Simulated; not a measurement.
Ti(C5H4CH2OH)Cl3 (C₆H₇Cl₃OTi). The state is a singlet with charge 0. Geometry r2SCAN-D4/def2-SVP.

Cartesian coordinates in Å:
```
Ti 1.100 -0.970 0.806
C -0.529 0.175 -0.416
C -1.569 -0.581 -1.197
O -2.727 0.198 -1.413
C -0.657 0.597 0.939
C 0.535 1.262 1.314
C 1.400 1.287 0.182
C 0.740 0.634 -0.885
H -1.119 -0.955 -2.137
H -1.896 -1.462 -0.622
H -2.462 0.978 -1.920
H -1.508 0.384 1.585
H 0.778 1.639 2.308
H 2.414 1.688 0.164
H 1.157 0.435 -1.873
Cl 1.483 -2.370 -0.875
Cl -0.178 -2.156 2.174
Cl 3.036 -0.783 1.867
```

The 6-31G sets use Cartesian d functions. B3LYP takes the VWN-RPA correlation.

(1) Estimate the orbital energies around the gap (eV) with HF/6-31G, PBE-D4/def2-TZVP, r2SCAN-D4/def2-TZVP, B3LYP-D4/6-31G, PBE0-D4/def2-TZVP.

Results:

(1) 
```json
{"orbital": "HOMO−13", "HF/6-31G": "-16.03", "PBE-D4/def2-TZVP": "-9.89", "r2SCAN-D4/def2-TZVP": "-10.30", "B3LYP-D4/6-31G": "-11.42", "PBE0-D4/def2-TZVP": "-11.56"}
{"orbital": "HOMO−12", "HF/6-31G": "-14.18", "PBE-D4/def2-TZVP": "-8.95", "r2SCAN-D4/def2-TZVP": "-9.34", "B3LYP-D4/6-31G": "-10.18", "PBE0-D4/def2-TZVP": "-10.40"}
{"orbital": "HOMO−11", "HF/6-31G": "-13.98", "PBE-D4/def2-TZVP": "-8.90", "r2SCAN-D4/def2-TZVP": "-9.31", "B3LYP-D4/6-31G": "-10.17", "PBE0-D4/def2-TZVP": "-10.37"}
{"orbital": "HOMO−10", "HF/6-31G": "-13.97", "PBE-D4/def2-TZVP": "-8.89", "r2SCAN-D4/def2-TZVP": "-9.30", "B3LYP-D4/6-31G": "-10.16", "PBE0-D4/def2-TZVP": "-10.36"}
{"orbital": "HOMO−9", "HF/6-31G": "-13.94", "PBE-D4/def2-TZVP": "-8.56", "r2SCAN-D4/def2-TZVP": "-8.92", "B3LYP-D4/6-31G": "-9.83", "PBE0-D4/def2-TZVP": "-10.08"}
{"orbital": "HOMO−8", "HF/6-31G": "-13.49", "PBE-D4/def2-TZVP": "-8.53", "r2SCAN-D4/def2-TZVP": "-8.89", "B3LYP-D4/6-31G": "-9.80", "PBE0-D4/def2-TZVP": "-9.96"}
{"orbital": "HOMO−7", "HF/6-31G": "-13.48", "PBE-D4/def2-TZVP": "-8.42", "r2SCAN-D4/def2-TZVP": "-8.80", "B3LYP-D4/6-31G": "-9.57", "PBE0-D4/def2-TZVP": "-9.93"}
{"orbital": "HOMO−6", "HF/6-31G": "-13.26", "PBE-D4/def2-TZVP": "-8.30", "r2SCAN-D4/def2-TZVP": "-8.65", "B3LYP-D4/6-31G": "-9.51", "PBE0-D4/def2-TZVP": "-9.70"}
{"orbital": "HOMO−5", "HF/6-31G": "-13.16", "PBE-D4/def2-TZVP": "-8.15", "r2SCAN-D4/def2-TZVP": "-8.48", "B3LYP-D4/6-31G": "-9.36", "PBE0-D4/def2-TZVP": "-9.51"}
{"orbital": "HOMO−4", "HF/6-31G": "-12.99", "PBE-D4/def2-TZVP": "-8.06", "r2SCAN-D4/def2-TZVP": "-8.39", "B3LYP-D4/6-31G": "-9.26", "PBE0-D4/def2-TZVP": "-9.43"}
{"orbital": "HOMO−3", "HF/6-31G": "-12.88", "PBE-D4/def2-TZVP": "-7.44", "r2SCAN-D4/def2-TZVP": "-7.78", "B3LYP-D4/6-31G": "-8.55", "PBE0-D4/def2-TZVP": "-8.74"}
{"orbital": "HOMO−2", "HF/6-31G": "-11.98", "PBE-D4/def2-TZVP": "-7.04", "r2SCAN-D4/def2-TZVP": "-7.40", "B3LYP-D4/6-31G": "-8.21", "PBE0-D4/def2-TZVP": "-8.67"}
{"orbital": "HOMO−1", "HF/6-31G": "-10.69", "PBE-D4/def2-TZVP": "-6.76", "r2SCAN-D4/def2-TZVP": "-7.03", "B3LYP-D4/6-31G": "-7.82", "PBE0-D4/def2-TZVP": "-7.91"}
{"orbital": "HOMO", "HF/6-31G": "-10.59", "PBE-D4/def2-TZVP": "-6.58", "r2SCAN-D4/def2-TZVP": "-6.87", "B3LYP-D4/6-31G": "-7.65", "PBE0-D4/def2-TZVP": "-7.79"}
{"orbital": "LUMO", "HF/6-31G": "0.54", "PBE-D4/def2-TZVP": "-3.81", "r2SCAN-D4/def2-TZVP": "-3.81", "B3LYP-D4/6-31G": "-3.38", "PBE0-D4/def2-TZVP": "-2.96"}
{"orbital": "LUMO+1", "HF/6-31G": "0.59", "PBE-D4/def2-TZVP": "-3.79", "r2SCAN-D4/def2-TZVP": "-3.78", "B3LYP-D4/6-31G": "-3.35", "PBE0-D4/def2-TZVP": "-2.93"}
{"orbital": "LUMO+2", "HF/6-31G": "1.00", "PBE-D4/def2-TZVP": "-3.63", "r2SCAN-D4/def2-TZVP": "-3.59", "B3LYP-D4/6-31G": "-3.17", "PBE0-D4/def2-TZVP": "-2.70"}
{"orbital": "LUMO+3", "HF/6-31G": "1.33", "PBE-D4/def2-TZVP": "-2.36", "r2SCAN-D4/def2-TZVP": "-2.36", "B3LYP-D4/6-31G": "-2.03", "PBE0-D4/def2-TZVP": "-1.60"}
{"orbital": "LUMO+4", "HF/6-31G": "1.35", "PBE-D4/def2-TZVP": "-2.32", "r2SCAN-D4/def2-TZVP": "-2.32", "B3LYP-D4/6-31G": "-2.00", "PBE0-D4/def2-TZVP": "-1.56"}
{"orbital": "LUMO+5", "HF/6-31G": "2.75", "PBE-D4/def2-TZVP": "-0.77", "r2SCAN-D4/def2-TZVP": "-0.53", "B3LYP-D4/6-31G": "0.06", "PBE0-D4/def2-TZVP": "0.20"}
```

Run times: 5 timed runs behind this (inputs of 18 atoms) took 2.4 to 22 s of wall time each (median 10 s), on 4 threads of Arm Neoverse V2. Of these: B3LYP-D4/6-31G single point, 4.7 s; PBE-D4/def2-TZVP single point, 10 s; r2SCAN-D4/def2-TZVP single point, 18 s; PBE0-D4/def2-TZVP single point, 22 s. Launch command: `dft run in.yaml --threads 4 --pin off --events-out ev --progress --plain --max-ram 6963MiB`. Each time covers all that its run computed. The hosts were shared with other jobs. The program was a development build.
